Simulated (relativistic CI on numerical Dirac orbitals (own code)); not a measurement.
## Forbidden lines of Rg93+

Method of calculation: Dirac-Coulomb-Breit CI, separate exchange-only KLI orbitals for each configuration, a model potential for QED, unscaled Slater integrals (own radial code, finite nucleus).

Configuration list (outside the closed core [Ne]): 3s2 3p6, 3s2 3p5 3d, 3s 3p6 3d, 3s2 3p5 4s, 3s2 3p5 4p, 3s2 3p5 4d, 3s2 3p5 4f, 3s 3p6 4s, 3p6 3d2, 3p5 3d3, 3p5 3d2 4s, 3p5 3d2 4p, 3p5 3d2 4d, 3p5 3d2 4f, 3p6 3d 4s, 3p5 3d 4s2, 3p5 3d 4s 4p, 3p5 3d 4s 4d, 3p5 3d 4s 4f. Double excitations out of closed p, d and f shells are left out; levels of such configurations are missing from the list, as are those of other unlisted configurations, and high levels can miss mixing partners.

```csv
λ vac (Å),Lower,Upper,Type,A (s⁻¹),log gf
1.8081,3s2 3p5 3d 3P°_1 [3],3s2 3p5 4d 3D°_3 [34],E2,8.65e+10,-3.53
1.8083,3s2 3p5 3d 3F°_3 [4],3s2 3p5 4d 3D°_3 [34],E2,9.25e+10,-3.50
1.8111,3s2 3p5 3d 3F°_3 [4],3s2 3p5 4d 3F°_4 [31],E2,1.51e+11,-3.17
1.8121,3s2 3p5 3d 3D°_2 [5],3s2 3p5 4d 1D°_2 [32],E2,1.12e+11,-3.56
1.8135,3s2 3p5 3d 3D°_2 [5],3s2 3p5 4d 3F°_4 [31],E2,6.00e+10,-3.57
1.8712,3s2 3p5 3d 3D°_2 [5],3s2 3p5 4d 3P°_0 [26],E2,7.50e+11,-3.41
1.9491,3s2 3p5 3d 3F°_4 [6],3s2 3p5 4d 3D°_3 [34],E2,2.71e+11,-2.97
1.9524,3s2 3p5 3d 1D°_2 [7],3s2 3p5 4d 3D°_3 [34],E2,2.66e+11,-2.97
1.9524,3s2 3p5 3d 3F°_4 [6],3s2 3p5 4d 3F°_4 [31],E2,5.44e+11,-2.55
1.9579,3s2 3p5 3d 3D°_3 [8],3s2 3p5 4d 3D°_3 [34],E2,1.98e+11,-3.10
1.9597,3s2 3p5 3d 3D°_3 [8],3s2 3p5 4d 1D°_2 [32],E2,3.70e+11,-2.97
1.9612,3s2 3p5 3d 3D°_3 [8],3s2 3p5 4d 3F°_4 [31],E2,2.03e+11,-2.98
1.9751,3s2 3p5 3d 1P°_1 [9],3s2 3p5 4d 1D°_2 [32],E2,2.62e+11,-3.12
2.3838,3s2 3p5 3d 3P°_1 [3],3s2 3p5 4s 3P°_2 [18],E2,1.14e+11,-3.32
2.3841,3s2 3p5 3d 3F°_3 [4],3s2 3p5 4s 3P°_2 [18],E2,1.13e+11,-3.32
2.3881,3s2 3p5 3d 3D°_2 [5],3s2 3p5 4s 3P°_2 [18],E2,1.41e+11,-3.22
2.6351,3s2 3p5 3d 3F°_4 [6],3s2 3p5 4s 3P°_2 [18],E2,2.92e+11,-2.82
2.6512,3s2 3p5 3d 3D°_3 [8],3s2 3p5 4s 3P°_2 [18],E2,1.31e+11,-3.16
4.4353,3s2 3p5 3d 3F°_4 [6],3s2 3p5 3d 3F°_3 [15],M1,1.07e+11,-2.65
4.4761,3s2 3p5 3d 3F°_3 [4],3s2 3p5 3d 3F°_2 [10],M1,1.15e+11,-2.76
```

Terms are leading LS components. Brackets give the number of a level in order of energy, since labels repeat. The list gives strong lines, with weight on those to low levels, among the lowest 200 of 1944 levels, so that lines to higher ones, which can be the strongest, are missing. Levels whose partners in the same complex of configurations lie outside the list can be far off, and so can their lines. Rates are taken at the computed energies, electric ones in the length gauge.

At this charge energies of transitions that change n are usually good to better than 1 %, and those within a shell (Δn = 0) to a few per cent.

LS names give the leading component of a level, which can be under half, so a name can repeat, a term be missing and a line seem to break the LS rules.

The run behind this took 2.6 s of wall time on one thread of Arm Neoverse N1. The host was shared with other jobs, which can slow a run.
